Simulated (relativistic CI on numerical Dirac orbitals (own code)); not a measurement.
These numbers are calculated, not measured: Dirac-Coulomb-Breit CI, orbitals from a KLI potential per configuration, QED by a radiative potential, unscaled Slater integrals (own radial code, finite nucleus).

The strongest absorption lines from the ground level of an ion, among the configurations computed and to levels below about 26200 eV (vacuum wavelength in Å, gf): 0.4760 (0.035), 0.4802 (0.025), 0.5246 (0.08), 0.5346 (0.063), 0.6727 (0.27), 0.7139 (0.27), 3.2381 (0.37), 46.075 (0.01).

Problem. Which ion is it?
A. Ac⁸⁸⁺
B. Ac⁸⁴⁺
C. Ac⁸⁶⁺
D. Pb⁷⁹⁺

Solution. C. Ac⁸⁶⁺ has 3 electrons and the ground level 2s ²S1/2; the strongest line goes to 2p ²P°3/2. The pattern of lines fixes the number of electrons, and along that sequence the line energies rise steadily with the charge (about as its square where n changes within one kind of shell, about linearly where n is kept but much faster in heavy ions where fine structure, which grows about as Z⁴, sets the gap, and irregularly where shells cross), which fixes Z. Configurations outside the model, such as inner-shell arrays, can give stronger lines. At this charge energies of transitions that change n are usually good to better than 1 %, and those within a shell (Δn = 0) to a few per cent.

The run behind this took 0.94 s (wall time) on one thread (processor not recorded).
